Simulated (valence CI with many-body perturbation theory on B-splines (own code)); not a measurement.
E1 transitions of Fl XCIX

Level of theory: valence CI with perturbative core correlation (CI+MBPT): six valence electrons over a frozen Dirac-Fock core [Ne], radial functions for each j: 9 s, 9 p, 8 d, 6 f, 3 g, 1 h, with the one-electron correlation potential Σ1, the two-electron term Σ2, the three-electron term Σ3, Breit, model QED; selected CI, second order for the rest, scaled by the run's own slope (own B-spline code, finite nucleus).

No measured spectrum was set against this ion. As an estimate, large intervals hold to a few tenths of a per cent, small ones and those within an open d or f shell to about a per cent. Among the levels kept, up to 1800 cm⁻¹ of a level comes from second order outside the variational space, and about a tenth of that is noise between levels of different J, which matters for small intervals. The start configuration was taken from a lighter ion of the sequence.

Lines 51 to 100 of 194 in falling wavelength, among levels below 4205.6 eV, chosen from the strongest by gf and those to the six lowest levels. Wavelengths and rates use the calculated energies. Electric multipoles are in the length gauge with retardation, E1 and E2 with the static RPA response of the core. Weak lines are less certain than strong ones. Lines between different terms over intervals too small for the method are left out, as are lines whose strength nearly cancels. The highest levels of a list are the least certain.

Levels are named by their leading jj configuration (3d3/2^4 stands for four electrons in 3d with j = 3/2), which in mixed levels can hold well under half, so a name can repeat and another be missing. Letters in brackets count levels of one name in rising energy.

```csv
λ vac (nm),Upper,Lower,A (s⁻¹),S (a.u.)
3.141,(3s^2 3p1/2 3p3/2 3d3/2^2) J=2 [a],(3s^2 3p1/2 3p3/2^2 3d3/2) J=3 [a],6.79e+10,5.19e-03
3.139,(3s^2 3p1/2 3p3/2^2 3d3/2) J=2 [a],(3s^2 3p1/2 3p3/2^3) J=1,1.17e+10,8.94e-04
3.133,(3s 3p1/2^2 3p3/2^2 3d3/2) J=1 [a],(3s 3p1/2^2 3p3/2^3) J=2,6.95e+10,3.16e-03
3.126,(3s 3p1/2^2 3p3/2^2 3d3/2) J=1 [b],(3s^2 3p1/2 3p3/2^2 3d3/2) J=0,4.07e+10,1.84e-03
3.125,(3s^2 3p1/2^2 3d3/2 3d5/2) J=2,(3s^2 3p1/2^2 3p3/2 3d5/2) J=1,1.57e+10,1.18e-03
3.120,(3s^2 3p1/2^2 3p3/2 3d3/2) J=1,(3s^2 3p1/2^2 3p3/2^2) J=0,1.88e+10,8.47e-04
3.115,(3s^2 3p1/2 3p3/2^2 3d3/2) J=0,(3s^2 3p1/2 3p3/2^3) J=1,5.06e+10,7.55e-04
3.102,(3s^2 3p1/2^2 3d3/2 3d5/2) J=3,(3s^2 3p1/2^2 3p3/2 3d5/2) J=3,1.02e+10,1.05e-03
3.101,(3s 3p1/2^2 3p3/2^2 3d3/2) J=1 [b],(3s^2 3p1/2 3p3/2^2 3d3/2) J=2 [a],4.89e+10,2.16e-03
3.099,(3s 3p1/2^2 3p3/2^2 3d3/2) J=3 [b],(3s^2 3p1/2 3p3/2^2 3d3/2) J=4,1.47e+11,1.52e-02
3.090,(3s^2 3p1/2 3p3/2 3d3/2^2) J=3,(3s^2 3p1/2 3p3/2^2 3d3/2) J=2 [b],1.86e+09,1.90e-04
3.056,(3s^2 3p1/2 3p3/2 3d3/2^2) J=2 [a],(3s^2 3p1/2 3p3/2^2 3d3/2) J=2 [a],7.65e+09,5.38e-04
3.050,(3s 3p1/2^2 3p3/2^2 3d3/2) J=1 [c],(3s^2 3p1/2 3p3/2^2 3d3/2) J=1 [b],3.18e+10,1.34e-03
3.049,(3s 3p1/2^2 3p3/2^2 3d3/2) J=3 [a],(3s 3p1/2^2 3p3/2^3) J=2,3.28e+10,3.21e-03
3.045,(3s 3p1/2^2 3p3/2^2 3d3/2) J=0,(3s^2 3p1/2 3p3/2^2 3d3/2) J=1 [b],2.44e+11,3.40e-03
3.034,(3s^2 3p1/2^2 3d3/2 3d5/2) J=1,(3s^2 3p1/2^2 3p3/2 3d5/2) J=1,9.74e+09,4.03e-04
2.998,(3s^2 3p1/2 3p3/2 3d3/2^2) J=1,(3s^2 3p1/2 3p3/2^2 3d3/2) J=1 [c],1.12e+10,4.48e-04
2.988,(3s 3p1/2^2 3p3/2^2 3d3/2) J=1 [b],(3s^2 3p1/2 3p3/2^2 3d3/2) J=1 [a],2.45e+10,9.66e-04
2.985,(3s 3p1/2^2 3p3/2^2 3d3/2) J=1 [d],(3s^2 3p1/2 3p3/2^2 3d3/2) J=2 [b],1.20e+10,4.73e-04
2.982,(3s 3p1/2^2 3p3/2^2 3d3/2) J=1 [c],(3s^2 3p1/2 3p3/2^2 3d3/2) J=0,9.10e+09,3.57e-04
2.979,(3s^2 3p1/2^2 3p3/2 3d3/2) J=2,(3s^2 3p1/2^2 3p3/2^2) J=2,2.81e+10,1.83e-03
2.975,(3s^2 3p1/2 3p3/2 3d3/2^2) J=2 [b],(3s^2 3p1/2 3p3/2^2 3d3/2) J=1 [c],1.10e+10,7.17e-04
2.965,(3s^2 3p1/2^2 3d3/2^2) J=2,(3s^2 3p1/2^2 3p3/2 3d3/2) J=1,2.62e+10,1.68e-03
2.964,(3s^2 3p1/2^2 3d3/2 3d5/2) J=2,(3s^2 3p1/2^2 3p3/2 3d5/2) J=3,2.11e+10,1.35e-03
2.954,(3s^2 3p1/2^2 3d3/2^2) J=2,(3s^2 3p1/2^2 3p3/2 3d3/2) J=3,2.27e+10,1.44e-03
2.949,(3s 3p1/2^2 3p3/2^2 3d3/2) J=2 [b],(3s^2 3p1/2 3p3/2^2 3d3/2) J=1 [b],1.31e+10,8.32e-04
2.939,(3s 3p1/2^2 3p3/2^2 3d3/2) J=2 [b],(3s^2 3p1/2 3p3/2^2 3d3/2) J=3 [a],2.35e+10,1.47e-03
2.939,(3s 3p1/2^2 3p3/2^2 3d3/2) J=2 [c],(3s^2 3p1/2 3p3/2^2 3d3/2) J=2 [b],8.72e+09,5.46e-04
2.930,(3s^2 3p1/2^2 3d3/2 3d5/2) J=4,(3s^2 3p1/2^2 3p3/2 3d5/2) J=3,1.09e+10,1.21e-03
2.907,(3s^2 3p1/2 3p3/2 3d3/2^2) J=1,(3s^2 3p1/2 3p3/2^2 3d3/2) J=2 [c],3.94e+10,1.43e-03
2.895,(3s^2 3p1/2^2 3d3/2 3d5/2) J=3,(3s^2 3p1/2^2 3p3/2 3d5/2) J=2,1.88e+10,1.58e-03
2.885,(3s^2 3p1/2 3p3/2 3d3/2^2) J=2 [b],(3s^2 3p1/2 3p3/2^2 3d3/2) J=2 [c],9.81e+09,5.81e-04
2.882,(3s^2 3p1/2 3p3/2 3d3/2^2) J=4,(3s^2 3p1/2 3p3/2^2 3d3/2) J=4,1.36e+10,1.45e-03
2.879,(3s^2 3p1/2 3p3/2^2 3d3/2) J=2 [b],(3s^2 3p1/2 3p3/2^3) J=2,1.54e+10,9.10e-04
2.879,(3s^2 3p1/2 3p3/2 3d3/2^2) J=3,(3s^2 3p1/2 3p3/2^2 3d3/2) J=4,3.95e+09,3.26e-04
2.877,(3s^2 3p1/2^2 3p3/2 3d3/2) J=3,(3s^2 3p1/2^2 3p3/2^2) J=2,1.22e+10,1.00e-03
2.866,(3s^2 3p1/2^2 3p3/2 3d3/2) J=1,(3s^2 3p1/2^2 3p3/2^2) J=2,4.37e+10,1.52e-03
2.853,(3s^2 3p1/2^2 3d3/2^2) J=2,(3s^2 3p1/2^2 3p3/2 3d3/2) J=2,3.27e+10,1.87e-03
2.829,(3s^2 3p1/2 3p3/2 3d3/2^2) J=4,(3s^2 3p1/2 3p3/2^2 3d3/2) J=3 [a],1.31e+10,1.31e-03
2.799,(3s^2 3p1/2 3p3/2 3d3/2^2) J=2 [a],(3s 3p1/2^2 3p3/2^3) J=2,4.84e+09,2.62e-04
2.781,(3s^2 3p1/2^2 3d3/2 3d5/2) J=3,(3s^2 3p1/2^2 3p3/2 3d5/2) J=4,1.51e+10,1.12e-03
2.763,(3s^2 3p1/2 3p3/2 3d3/2^2) J=2 [b],(3s^2 3p1/2 3p3/2^2 3d3/2) J=3 [b],3.21e+10,1.67e-03
2.757,(3s^2 3p1/2 3p3/2 3d3/2^2) J=3,(3s^2 3p1/2 3p3/2^2 3d3/2) J=2 [a],1.46e+10,1.06e-03
2.747,(3s 3p1/2^2 3p3/2^2 3d3/2) J=1 [d],(3s^2 3p1/2 3p3/2^2 3d3/2) J=1 [b],2.26e+10,6.92e-04
2.717,(3s 3p1/2^2 3p3/2^2 3d3/2) J=3 [b],(3s 3p1/2^2 3p3/2^3) J=2,4.74e+09,3.28e-04
2.702,(3s^2 3p1/2^2 3d3/2 3d5/2) J=1,(3s^2 3p1/2^2 3p3/2 3d5/2) J=2,3.52e+10,1.03e-03
2.699,(3s 3p1/2^2 3p3/2^2 3d3/2) J=2 [c],(3s^2 3p1/2 3p3/2^2 3d3/2) J=3 [a],3.71e+10,1.80e-03
2.696,(3s^2 3p1/2 3p3/2^2 3d3/2) J=3 [b],(3s^2 3p1/2 3p3/2^3) J=2,6.28e+09,4.25e-04
2.673,(3s 3p1/2^2 3p3/2^2 3d3/2) J=1 [d],(3s^2 3p1/2 3p3/2^2 3d3/2) J=2 [a],3.49e+10,9.85e-04
2.665,(3s^2 3p1/2^2 3d3/2^2) J=0,(3s^2 3p1/2^2 3p3/2 3d3/2) J=1,1.13e+11,1.05e-03
```

Cost: the run behind this needed 6.6 min of wall time on one thread of Intel Xeon at 2.3 GHz. The host was shared with other jobs.
